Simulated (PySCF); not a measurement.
Identify the compound

Molecular formula: C7H11NSi. Simulated spectra:

1H NMR (300 MHz, computed): δ 5.36 (m, 1H), 2.85 (m, 1H), 1.80 (m, 2H), 1.71 (m, 2H), 0.78 (m, 2H), 0.30 (m, 2H), -0.08 (m, 1H).

13C{1H} NMR (computed): δ 129.6 (C), 18.8 (CH2), 18.7 (CH), 2.9 (CH2), -3.1 (CH).

Theory: GFN2-xTB structure, shieldings: GIAO PBE0/pcSseg-1, in PySCF 2.14.0 with density-fitted response routines (no relativistic terms, fast rotation and ring inversion assumed for equivalent nuclei, in vacuum, a single conformation).

Chemical shifts δ = σref − σ; TMS for 1H (σref 31.72), 13C (σref 186.93), all at this level.

Question: Which candidate is it?
A. C#C[C@]1(N2CC2)CC[SiH2]1
B. C#C[C@@](C)(C#CC)N[SiH3]
C. C#C[Si@]1(C)C[C@@H](N=C)C1
D. N#C[C@H]1C[Si@H](C2CC2)C1
E. c1ccn(C2C[SiH2]C2)c1

Answer: D. 

The formula gives 4 degrees of unsaturation (2 rings in the answer). 5 carbon signals for 7 carbons: some carbons are equivalent by symmetry or fast rotation. Carbon types of the structure: 1 × C, 2 × CH, 4 × CH2, leaving 1 H on heteroatoms. δC 129.6: nitrile carbon; typical of a nitrile. δC 18.8: sp3 CH2 bonded to Si. δC 18.7: sp3 CH α to a nitrile; saturated and bonded to C and H only. δC 2.9, -3.1: three-membered-ring carbon; carbons of three-membered rings are unusually shielded. δH 0.78, 0.30, -0.08: hydrogen on a three-membered-ring carbon; cyclopropane-type protons are shielded by the ring.

The others: C#C[Si@]1(C)C[C@@H](N=C)C1 would give 6 carbon signals, not 5; c1ccn(C2C[SiH2]C2)c1 would give 4 carbon signals, not 5; C#C[C@]1(N2CC2)CC[SiH2]1 would give 6 carbon signals, not 5; C#C[C@@](C)(C#CC)N[SiH3] would give 7 carbon signals, not 5.

Shifts are as computed. Against solution values, carbons near 30 ppm lie about +3 ppm off and those near 130 ppm about +5 ppm. Of 1211 compounds with measured shifts, 218 miss one by over three times the rms of a fit or turn the order of signals round; such compounds aren't used in these exercises. Multiplicities follow the n + 1 count of equivalent neighbours, as no J values were calculated; m marks all less simple cases, F and P coupling included.

Run times: 5 timed runs behind this (PBE0/pcSseg-1 NMR shielding; inputs of 20 atoms) took 52 s to 3.1 min of wall time each (median 94 s), on one thread of various Arm Neoverse and Intel Xeon processors. The hosts were shared with other jobs.
